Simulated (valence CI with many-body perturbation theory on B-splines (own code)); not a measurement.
Rn⁸¹⁺ in brief

Calculated by configuration interaction combined with many-body perturbation theory (CI+MBPT): three valence electrons over a frozen Dirac-Fock core [He], a basis of 9 s, 9 p, 8 d, 6 f, 3 g, 1 h functions for each j, with the one-electron correlation potential Σ1 (screened to all orders), the two-electron term Σ2, the three-electron term Σ3, Breit, model QED; selected single and double excitations, second order for the rest, scaled by the run's own slope (own B-spline code, finite nucleus).

The last digits are not significant, and no measured levels were compared; by estimate large intervals hold to a few tenths of a per cent, small ones and those within an open d or f shell to about a per cent.

Levels are named by their leading jj configuration (3d3/2^4 stands for four electrons in 3d with j = 3/2), which in mixed levels can hold well under half, so a name can repeat and another be missing.

Rates and lifetimes use the calculated energies. Strong lines usually hold to 10 to 20 %, long lifetimes can be off by a factor of two.

**Question.** What is the ground level?

**Answer.** (2s^2 2p1/2) J=1/2, composition 100 % 2s²2p ²P°, g = 0.594.

**Question.** What is the ionisation energy?

**Answer.** 26822 eV; NIST lists 26830 ± 160 eV (theoretical).

**Question.** Among levels below 17170 eV, which E1 lines absorb most strongly from the ground level?

**Answer.** to (2s^2 3d3/2) J=3/2 at 0.07608 nm, f = 0.520; to (2s 2p1/2 2p3/2) J=3/2 at 0.3714 nm, f = 0.229; to (2s 2p1/2 3p1/2) J=3/2 at 0.07943 nm, f = 0.190.

**Question.** How well does LS coupling describe the low levels?

**Answer.** Among the lowest 20 levels the leading LS term, summed over configurations, holds 76 % on average. For single configurations the figures are 75 % in LS and 100 % in jj coupling. Terms mix most in the J = 1/2 level at 356 eV, where the leading one holds 47 %.

**Question.** What are the static dipole polarisabilities of the lowest levels?

**Answer.** (2s^2 2p1/2) J=1/2 6.93e-05 bohr³, of which the core gives 1.04e-07.

**Question.** Name the longest-lived excited levels whose lifetime is computed, and their main decay.

**Answer.** (2s 2p1/2 2p3/2) J=5/2 at 3245 eV lives 71.1 ps, mostly by E1 to (2s^2 2p3/2) J=3/2; (2s 2p1/2^2) J=1/2 at 356 eV lives 25.5 ps, mostly by E1 to (2s^2 2p1/2) J=1/2; (2s^2 2p3/2) J=3/2 at 2949 eV lives 2.95 ps, mostly by E1 to (2s 2p1/2^2) J=1/2.

**Question.** Where does the other parity begin?

**Answer.** At (2s 2p1/2^2) J=1/2, 356 eV.

Time and hardware: the calculation behind this needed 7.6 s of wall time on one thread of Intel Xeon 6975P-C (Granite Rapids). The host was shared with other jobs.
